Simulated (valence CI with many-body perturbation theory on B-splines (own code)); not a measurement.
Cf57+: E2, M1 decay

Level of theory: configuration interaction combined with many-body perturbation theory (CI+MBPT): five valence electrons over a frozen Dirac-Fock core [Kr], a basis of 7 s, 7 p, 8 d, 6 f, 4 g, 1 h functions for each j, with the one-electron correlation potential Σ1, the two-electron term Σ2, the three-electron term Σ3, Breit, model QED; selected CI, second order for the rest (own B-spline code, finite nucleus).

No measured spectrum was set against this ion. As an estimate, large intervals hold to a few tenths of a per cent, small ones and those within an open d or f shell to about a per cent. The list stops below the first excitations out of the core. Only levels of the ground parity were solved; by the run's estimate the other parity begins above the list, which can be wrong where configurations are misplaced.

Lines 1 to 50 of 81 in falling wavelength, among levels below 1648800 cm⁻¹, chosen from the decays that carry over 1 % of a level's rate. Wavelengths and rates use the calculated energies. Electric multipoles are in the length gauge, E1 and E2 with the static RPA response of the core. Weak lines are less certain than strong ones. Lines between different terms over intervals too small for the method are left out, as are lines whose strength nearly cancels. Branching is blank where the lifetime is uncertain.

Levels are named by their leading jj configuration (3d3/2^4 stands for four electrons in 3d with j = 3/2), which in mixed levels can hold well under half, so a name can repeat and another be missing. Letters in brackets count levels of one name in rising energy.

```csv
λ vac (nm),Upper,Lower,Type,A (s⁻¹),Branch %
928.9,(4d3/2^3 4d5/2^2) J=11/2,(4d3/2^3 4d5/2^2) J=7/2 [a],E2,2.19e-07,
419.2,(4d3/2^3 4d5/2^2) J=9/2,(4d3/2^3 4d5/2^2) J=11/2,M1,9.19e+01,2.6
288.8,(4d3/2^3 4d5/2^2) J=9/2,(4d3/2^3 4d5/2^2) J=7/2 [a],M1,3.24e+02,9.3
151.6,(4d3/2^3 4d5/2^2) J=1/2,(4d3/2^3 4d5/2^2) J=3/2 [a],M1,4.72e+03,33.1
94.80,(4d3/2^3 4d5/2^2) J=5/2 [b],(4d3/2^3 4d5/2^2) J=5/2 [a],M1,6.30e+03,8.8
66.42,(4d3/2^3 4d5/2^2) J=3/2 [b],(4d3/2^3 4d5/2^2) J=3/2 [a],M1,5.05e+03,1.6
47.22,(4d3/2^3 4d5/2^2) J=3/2 [b],(4d3/2^3 4d5/2^2) J=5/2 [a],M1,3.53e+03,1.1
20.48,(4d3/2^2 4d5/2^3) J=1/2 [a],(4d3/2^3 4d5/2^2) J=3/2 [b],M1,5.90e+05,7.7
20.10,(4d3/2^2 4d5/2^3) J=3/2 [a],(4d3/2^3 4d5/2^2) J=3/2 [b],M1,2.73e+05,2.8
19.96,(4d3/2^2 4d5/2^3) J=5/2 [b],(4d3/2^3 4d5/2^2) J=3/2 [b],M1,2.83e+05,5.0
18.33,(4d3/2^2 4d5/2^3) J=3/2 [b],(4d3/2^3 4d5/2^2) J=3/2 [b],M1,3.01e+04,1.2
18.32,(4d3/2^2 4d5/2^3) J=5/2 [c],(4d3/2^3 4d5/2^2) J=3/2 [b],M1,1.50e+06,22.2
17.96,(4d3/2^2 4d5/2^3) J=9/2 [a],(4d3/2^3 4d5/2^2) J=7/2 [b],M1,5.38e+05,13.1
17.80,(4d3/2^2 4d5/2^3) J=7/2 [a],(4d3/2^3 4d5/2^2) J=5/2 [b],M1,9.81e+05,16.0
17.78,(4d3/2^2 4d5/2^3) J=5/2 [a],(4d3/2^3 4d5/2^2) J=3/2 [a],M1,3.05e+05,2.9
17.52,(4d3/2^2 4d5/2^3) J=5/2 [a],(4d3/2^3 4d5/2^2) J=7/2 [a],M1,6.50e+05,6.2
17.46,(4d3/2^2 4d5/2^3) J=1/2 [a],(4d3/2^3 4d5/2^2) J=1/2,M1,1.88e+06,24.5
17.37,(4d3/2^2 4d5/2^3) J=1/2 [b],(4d3/2^3 4d5/2^2) J=3/2 [b],M1,2.16e+05,4.7
17.31,(4d3/2^3 4d5/2^2) J=5/2 [a],(4d3/2^4 4d5/2) J=5/2,M1,5.65e+06,100.0
17.24,(4d3/2^2 4d5/2^3) J=7/2 [a],(4d3/2^3 4d5/2^2) J=9/2,M1,1.37e+06,22.3
17.18,(4d3/2^2 4d5/2^3) J=3/2 [a],(4d3/2^3 4d5/2^2) J=1/2,M1,5.38e+05,5.6
17.07,(4d3/2^2 4d5/2^3) J=11/2,(4d3/2^3 4d5/2^2) J=9/2,M1,5.97e+05,14.5
16.98,(4d3/2^2 4d5/2^3) J=5/2 [b],(4d3/2^3 4d5/2^2) J=7/2 [b],M1,5.80e+05,10.3
16.86,(4d3/2^2 4d5/2^3) J=9/2 [a],(4d3/2^3 4d5/2^2) J=9/2,M1,5.68e+04,1.4
16.56,(4d3/2^2 4d5/2^3) J=3/2 [a],(4d3/2^3 4d5/2^2) J=5/2 [b],M1,1.66e+06,17.2
16.47,(4d3/2^2 4d5/2^3) J=5/2 [b],(4d3/2^3 4d5/2^2) J=5/2 [b],M1,1.97e+06,35.2
16.40,(4d3/2^2 4d5/2^3) J=11/2,(4d3/2^3 4d5/2^2) J=11/2,M1,3.51e+06,85.4
16.27,(4d3/2^2 4d5/2^3) J=7/2 [a],(4d3/2^3 4d5/2^2) J=7/2 [a],M1,2.21e+06,36.0
16.21,(4d3/2^2 4d5/2^3) J=9/2 [a],(4d3/2^3 4d5/2^2) J=11/2,M1,1.36e+06,33.1
16.20,(4d3/2^2 4d5/2^3) J=9/2 [b],(4d3/2^3 4d5/2^2) J=7/2 [b],M1,5.81e+05,9.6
16.04,(4d3/2^2 4d5/2^3) J=5/2 [a],(4d3/2^3 4d5/2^2) J=5/2 [a],M1,9.47e+06,90.5
15.95,(4d3/2^2 4d5/2^3) J=7/2 [b],(4d3/2^3 4d5/2^2) J=7/2 [b],M1,6.74e+05,34.2
15.93,(4d3/2^2 4d5/2^3) J=9/2 [a],(4d3/2^3 4d5/2^2) J=7/2 [a],M1,2.15e+06,52.2
15.87,(4d3/2^2 4d5/2^3) J=3/2 [b],(4d3/2^3 4d5/2^2) J=1/2,M1,3.04e+05,11.8
15.86,(4d3/2^3 4d5/2^2) J=7/2 [a],(4d3/2^4 4d5/2) J=5/2,M1,2.50e+06,99.8
15.77,(4d3/2^2 4d5/2^3) J=5/2 [c],(4d3/2^3 4d5/2^2) J=7/2 [b],M1,2.05e+06,30.5
15.69,(4d3/2^2 4d5/2^3) J=13/2,(4d3/2^3 4d5/2^2) J=11/2,M1,7.99e+05,99.5
15.66,(4d3/2^2 4d5/2^3) J=1/2 [a],(4d3/2^3 4d5/2^2) J=3/2 [a],M1,5.23e+06,67.8
15.65,(4d3/2^3 4d5/2^2) J=3/2 [a],(4d3/2^4 4d5/2) J=5/2,M1,5.13e+06,100.0
15.50,(4d3/2^2 4d5/2^3) J=7/2 [b],(4d3/2^3 4d5/2^2) J=5/2 [b],M1,1.06e+05,5.4
15.43,(4d3/2^2 4d5/2^3) J=3/2 [a],(4d3/2^3 4d5/2^2) J=3/2 [a],M1,4.75e+06,49.0
15.35,(4d3/2^2 4d5/2^3) J=5/2 [b],(4d3/2^3 4d5/2^2) J=3/2 [a],M1,7.94e+05,14.2
15.34,(4d3/2^2 4d5/2^3) J=3/2 [b],(4d3/2^3 4d5/2^2) J=5/2 [b],M1,1.58e+06,61.7
15.33,(4d3/2^2 4d5/2^3) J=5/2 [c],(4d3/2^3 4d5/2^2) J=5/2 [b],M1,2.02e+05,3.0
15.30,(4d3/2^2 4d5/2^3) J=9/2 [b],(4d3/2^3 4d5/2^2) J=9/2,M1,3.45e+06,57.0
15.15,(4d3/2^2 4d5/2^3) J=5/2 [b],(4d3/2^3 4d5/2^2) J=7/2 [a],M1,1.90e+06,33.9
15.14,(4d3/2^2 4d5/2^3) J=1/2 [b],(4d3/2^3 4d5/2^2) J=1/2,M1,2.37e+06,51.6
15.07,(4d3/2^2 4d5/2^3) J=7/2 [b],(4d3/2^3 4d5/2^2) J=9/2,M1,1.08e+06,54.9
15.04,(4d3/2^3 4d5/2^2) J=9/2,(4d3/2^4 4d5/2) J=5/2,E2,3.07e+03,88.0
14.99,(4d3/2^2 4d5/2^3) J=7/2 [a],(4d3/2^3 4d5/2^2) J=5/2 [a],M1,1.52e+06,24.8
```

The calculation behind this took 3.6 min of wall time on one thread of Arm Neoverse V1. The host was shared, so the time is rough.
